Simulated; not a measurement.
The numbers below are computed, except where a source is named.
Es11+, 88 electrons, occupied as [Xe] 4f14 5d10 5f5 6s1 6p4 (not the ground configuration). Level of theory: scalar-relativistic Kohn-Sham, r2SCAN, spin-polarised, spherical densities, finite nucleus; open shells are filled with parallel spins first (spin-orbit coupling, left out, can overturn this in heavy ions); meta-GGA in the generalised Kohn-Sham scheme; Fermi nuclear charge, rms radius 5.85 fm (estimated from 0.836 A^(1/3) + 0.57 fm) (a radial shooting solver on a logarithmic mesh with Libxc functionals).

Unscreened Slater integrals over Kohn-Sham orbitals (cm^-1). They are taken over the spin-up orbitals.

F0(6p,6p): 150220
F2(6p,6p): 83022
F0(6p,5f): 170740
F2(6p,5f): 75508
G2(6p,5f): 39330
G4(6p,5f): 31643
F0(6p,6s): 159390
G1(6p,6s): 101550
F0(6p,5d): 178710
F2(6p,5d): 66523
G1(6p,5d): 19377
G3(6p,5d): 19346
F0(5f,5f): 217460
F2(5f,5f): 112580
F4(5f,5f): 75397
F6(5f,5f): 56107
F0(5f,6s): 187880
G3(5f,6s): 52060
F0(5f,5d): 238020
F2(5f,5d): 120780
F4(5f,5d): 80482
G1(5f,5d): 148630
G3(5f,5d): 93392
G5(5f,5d): 67293
F0(6s,6s): 171750
F0(6s,5d): 198860
G2(6s,5d): 34947
F0(5d,5d): 266890
F2(5d,5d): 141820
F4(5d,5d): 97212

Derived for the open shells (J is the average intra-shell exchange parameter used in DFT+U). 5f: F4/F2 = 0.670, F6/F2 = 0.498, J = (286 F2 + 195 F4 + 250 F6)/6435 = 9468 cm^-1. 6p: J = F2/5 = 16600 cm^-1.

The run behind this needed 0.21 s of wall time on one thread (processor not recorded).
